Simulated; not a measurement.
Cu+, 28 electrons, occupied as [Ar] 3d9.75 4f0.25 (fractional occupations, a model configuration). Calculated with a radial shooting solver on a logarithmic mesh with Libxc functionals: scalar-relativistic Kohn-Sham, SOGGA, spin-polarised, spherical densities, finite nucleus; open shells are filled with parallel spins first; Fermi nuclear charge, rms radius 3.8823 fm.

Normalised radial functions P(r) = r R(r), r in bohr:

```
   r/bohr * 3s up, o 3d up, + 4f up (the largest magnitude, 1.26, reaches the edge; | marks zero, & curves that meet)
 0.006124                             &   *
 0.008434                             &    *
  0.01161                             &      *
  0.01587                             &       *
  0.02185                             &        *
  0.03009                             &        *
  0.04111                             &      *
  0.05661                             +o *
  0.07734                          *  +o
   0.1065                   *         +  o
   0.1467              *              +    o
   0.2004                *            +       o
    0.276                           * +            o
     0.38                             +             *   o
   0.5192                             +                    o     *
    0.715                             +                    o     *
   0.9768                             +                 &
    1.345                             +       *    o
    1.852                             + *     o
    2.531                             &    o
    3.485                             *+o
    4.761                             *o+
    6.557                             &   +
    9.029                             &     +
    12.34                             &      +
    16.99                             &   +
    23.39                             &+
    31.96                             &
```

3s up: eigenvalue -126.27 eV, 2 radial nodes at r = 0.0677, 0.288 bohr, <r> = 0.713 bohr, 90 % of the charge inside 1.07 bohr. 3d up: eigenvalue -16.651 eV, 0 radial nodes, <r> = 0.985 bohr, 90 % of the charge inside 1.75 bohr. 4f up: eigenvalue -1.738 eV, 0 radial nodes, <r> = 12.1 bohr, 90 % of the charge inside 17.0 bohr.

Timing: the run behind this needed 0.29 s on one thread (processor not recorded).
